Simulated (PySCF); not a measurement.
# Identify the compound

Molecular formula: C$_{7}$H$_{9}$N. Simulated spectra:

1H NMR (400 MHz, computed): δ 7.02 (m, 2H), 6.45 (m, 2H), 5.15 (br s, 1H), 4.68 (br s, 1H), 2.25 (s, 3H).

13C{1H} NMR (computed): δ 145.8 (C), 120.1 (CH, 2C), 116.8 (CH, 2C), 97.9 (CH2), 23.2 (CH3).

[PySCF 2.14: geometry: GFN2-xTB; shielding tensors at PBE0/pcSseg-1 (GIAO); fast rotation and ring inversion assumed for equivalent nuclei; no relativistic terms; one computed conformer; in vacuum]

References, each an isolated molecule treated in the same way: 1H and 13C vs TMS.

**Question.** Which of these isomers gave the spectra?
A. CCc1ccccn1
B. C=CC(C=C)=CN=C
C. CN[C@]12C=C[C@H]1C=C2
D. CC/N=C/C=C1C=C1
E. C=C(C)n1cccc1
F. C=NC1=CCC=CC1

**Answer.** E. 

1. The formula gives 4 degrees of unsaturation (1 ring in the answer).
2. 5 carbon signals for 7 carbons: some carbons are equivalent by symmetry or fast rotation.
3. Carbon types of the structure: 1 × C, 4 × CH, 1 × CH2, 1 × CH3, which accounts for all hydrogens.
4. δC 145.8: fully substituted alkene carbon; the olefinic region.
5. δC 120.1: aromatic CH next to a ring nitrogen.
6. δC 116.8: aromatic CH.
7. δC 97.9: terminal =CH2 carbon.
8. δH 6.45: hydrogen on an aromatic CH; aromatic region.

The others: CC/N=C/C=C1C=C1 would give 7 carbon signals, not 5; C=CC(C=C)=CN=C would give 7 carbon signals, not 5; C=NC1=CCC=CC1 would give 7 carbon signals, not 5; CCc1ccccn1 would give 7 carbon signals, not 5; CN[C@]12C=C[C@H]1C=C2 would give 4 signals for carbon-bound and other non-exchanging H, not 5.

Shifts are as computed. Against solution values, carbons near 30 ppm lie about +3 ppm off and those near 130 ppm about +5 ppm (rms about the fit 2.1 ppm; single classes can miss by 10 ppm). Of 1328 compounds with measured shifts, 309 miss one by over three times the rms of a fit or turn the order of signals round; such compounds aren't used in these exercises. Signals without a measured value on file couldn't be tested in this way; 1H shifts scatter by 0.2 ppm about their fit, and single ones miss by 0.5 ppm. No couplings were computed; multiplicities are counted from neighbouring protons, with m where these are inequivalent, close in shift, in a saturated or five-membered ring or joined by F or P, and br s for small geminal =CH2 splittings.

Cost: 6 timed runs behind this (PBE0/pcSseg-1 NMR shielding; inputs of 17 atoms) needed 14 to 40 s of wall time each (median 30 s), on one thread of various AMD EPYC, Arm Neoverse and Intel Xeon processors (where recorded). Some hosts were shared with other jobs.
